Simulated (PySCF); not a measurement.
Es⁷⁷⁺: ionisation energy

Es⁷⁷⁺ [Ar] 3d4 (5D) → Es⁷⁸⁺ [Ar] 3d3 (4F), as a difference of total energies. Calculation: PySCF 2.14, in an uncontracted even-tempered set (16 s from 27 bohr⁻², ratio 2.5; 13 p from 36 bohr⁻², ratio 2.5; 7 d from 36 bohr⁻², ratio 2.5; 4 f from 130 bohr⁻², ratio 2.7; 3 g from 190 bohr⁻², ratio 2.7); scalar relativity by spin-free X2C-1e. Correlated levels: outer shells: [Ne] frozen; virtual orbitals above 40 to 60 times the deepest correlated orbital energy dropped. The calculations carry no spin-orbit coupling.

```json
{"method": "UHF", "ionisation energy (eV)": "10251.5"}
{"method": "LDA", "ionisation energy (eV)": "10248.1"}
{"method": "PBE", "ionisation energy (eV)": "10247.0"}
{"method": "PBE0", "ionisation energy (eV)": "10248.6"}
{"method": "r2SCAN", "ionisation energy (eV)": "10247.2"}
{"method": "TPSS", "ionisation energy (eV)": "10244.8"}
{"method": "PBEsol", "ionisation energy (eV)": "10247.1"}
{"method": "MP2 (outer shells)", "ionisation energy (eV)": "10251.9"}
{"method": "SCS-MP2 (outer shells)", "ionisation energy (eV)": "10251.4"}
```

Spin-orbit coupling is strong in these open shells (close to jj coupling). The scalar numbers leave it out and a first-order estimate fails, so it can dominate the gap to the real levels.

Breit and QED terms and the two-electron picture change are absent.

For comparison: 10400 ± 120 eV (theoretical estimate listed by NIST; NIST Atomic Spectra Database, ionization energies).
